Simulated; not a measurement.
Isoelectronic series with 10 electrons, each ion in its NIST ground configuration. All-electron calculation, Dirac Kohn-Sham, PBE, spin-unpolarised, spherical densities, finite nucleus; Fermi nuclear charge, rms radius of each element as measured or else 0.836 A^(1/3) + 0.57 fm. Program: a radial shooting solver on a logarithmic mesh with Libxc functionals. Total energies (hartree) and orbital eigenvalues (eV) (* marks an orbital that is empty in some or all of the ions):

ion    configuration  E (hartree)     3s1/2*      2p3/2      2p1/2
Dy56+           [Ne]   -8606.5390  -5472.378  -11957.26  -12789.84
Lu61+           [Ne]  -10104.9831  -6521.086  -14096.55  -15257.32
Os66+           [Ne]  -11752.5785  -7683.171  -16418.62  -18007.05
Tl71+           [Ne]  -13560.3505  -8967.316  -18925.74  -21066.05
Rn76+           [Ne]  -15541.4614  -10383.93  -21620.37  -24467.77
Pa81+           [Ne]  -17713.3000  -11946.38  -24505.15  -28254.37
Cm86+           [Ne]  -20095.7429  -13670.30  -27582.97  -32479.60
Md91+           [Ne]  -22715.4820  -15576.09  -30856.86  -37213.76
Sg96+           [Ne]  -25605.9643  -17689.16  -34330.06  -42550.79

Time and hardware: 9 timed runs behind this took 0.03 to 0.04 s of wall time each (median 0.04 s), on one thread (processor not recorded).
